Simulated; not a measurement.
A set of 12 reactions (hydrolysis), with CCSD(T)/CBS values in kJ/mol:

```csv
reaction,ΔE
`[CH3][Ge][NH2]` + H₂O → `[CH3][Ge][OH]` + NH₃,-7.4
`OC([SiH3])N[SiH3]` + H₂O → `OC(O)N[SiH3]` + SiH₄,13.4
`O[SiH](Br)O[SiH3]` + H₂O → `O[SiH](O)Br` + `O[SiH3]`,23.3
`C=C(S)[CH2][GaH2]` + H₂O → `O[CH2][GaH2]` + `C=CS`,113.6
`N[Si]Br` + H₂O → `O[Si]Br` + NH₃,-28.5
`B[C](=C)[SnH3]` + H₂O → `BC(=C)O` + `[SnH4]`,47.3
`CC(F)[SiH3]` + H₂O → `CC(O)F` + SiH₄,12.5
`B[C](=C)[AlH2]` + H₂O → `C=[C](O)[AlH2]` + BH₃,94.1
`SB1CO1` + H₂O → `OB1CO1` + H₂S,-41.5
`CC[SiH]([SiH3])Cl` + H₂O → `CC[SiH](O)[SiH3]` + HCl,20.0
`[NH2][Zn][O][SiH3]` + H₂O → `[OH][Zn][O][SiH3]` + NH₃,-18.6
`[CH3][V](=[NH])([F])[Cl]` + H₂O → `[CH3][V](=[NH])([OH])[F]` + HCl,44.2
```

Calculated with an electronic-structure code (gas phase, PBE0-D4/def2-TZVP geometries, no zero-point term in ΔE). CCSD(T)/CBS adds triple-zeta CCSD(T) − MP2 to the extrapolated MP2 energy (def2 sets, frozen cores). This one scheme is used for every species. Functionals use def2-TZVPP. B3LYP here is the variant with VWN-RPA as its local correlation; programs differ in this. def2 core potentials past Kr. For Br, Ga, Ge, Sn, V outer-core shells are correlated without core-valence functions, which leaves a few kJ/mol of doubt a bond. Scalar relativity is left out up to krypton. One conformer a species, not always the lowest. Close contacts that the SMILES don't draw, and that count in the energies: Ga···S 2.69 Å in `C=C(S)[CH2][GaH2]`.

Question: Give the mean, mean absolute and largest difference (level minus CCSD(T)/CBS, kJ/mol) for: r2SCAN-D4, PBE0-D4, B3LYP-D4, ωB97M-V, PBE, PBE0, B3LYP, SCS-MP2/def2-TZVPP, CCSD/def2-TZVPP, CCSD(T)/def2-TZVPP, MP2/def2-QZVPP, SCS-MP2/def2-QZVPP, HF/CBS(def2), MP2/CBS(def2). (An estimate is asked.)

Answer: The calculation gave: 
```
             level   mean  mean absolute  largest
         r2SCAN-D4   -7.8            7.8    -28.0
           PBE0-D4   -4.2            5.2    -22.6
          B3LYP-D4   -7.7            7.7    -22.4
           ωB97M-V   -7.4            7.5    -19.6
               PBE   -9.3            9.7    -33.3
              PBE0   -7.4            7.7    -27.1
             B3LYP  -13.5           13.5    -32.7
SCS-MP2/def2-TZVPP   -3.3            4.7      8.5
   CCSD/def2-TZVPP   -6.1            6.1    -11.8
CCSD(T)/def2-TZVPP   -4.6            4.6     -8.6
    MP2/def2-QZVPP    4.5            4.6     16.6
SCS-MP2/def2-QZVPP   -0.7            2.9     11.3
      HF/CBS(def2)  -16.1           16.1    -47.4
     MP2/CBS(def2)    6.4            6.4     18.3
```

The largest T1 diagnostic in the set is 0.031, for `[CH3][V](=[NH])([OH])[F]` (customary mark 0.02).

CCSD(T)/CBS is a level of theory with its own doubt, and the functionals carry their triple-zeta basis error, so these figures describe this set and don't rank the functionals.

Wall-clock times of runs on species here (2 to 15 atoms): PBE0-D4/def2-TZVPP single point (33 runs), 0.2 to 15 s each on 2 to 4 threads, plus one NVIDIA H100 GPU for 2 of the runs; r2SCAN-D4/def2-TZVPP single point (33 runs), 0.45 to 18 s each on 2 to 4 threads, plus one NVIDIA H100 GPU for 2 of the runs; CCSD(T)/def2-QZVPP single point (10 runs), 0.95 s to 5.6 min each on 2 to 4 threads, plus one NVIDIA H100 GPU for 3 of the runs; wB97M-V/def2-TZVPP single point (33 runs), 0.55 to 36 s each on 2 to 4 threads, plus one NVIDIA H100 GPU for 2 of the runs; MP2/def2-QZVPP single point (21 runs), 4.3 to 75 s each on 2 to 4 threads, plus one NVIDIA H100 GPU for 2 of the runs; PBE0-D4/def2-TZVP vibrational analysis (27 runs), 0.8 s to 6.5 min each on 2 to 4 threads. They ran on various AMD EPYC, Arm Neoverse and Intel Xeon processors (where recorded). Some hosts and some GPUs were shared with other jobs. The program was a development build.
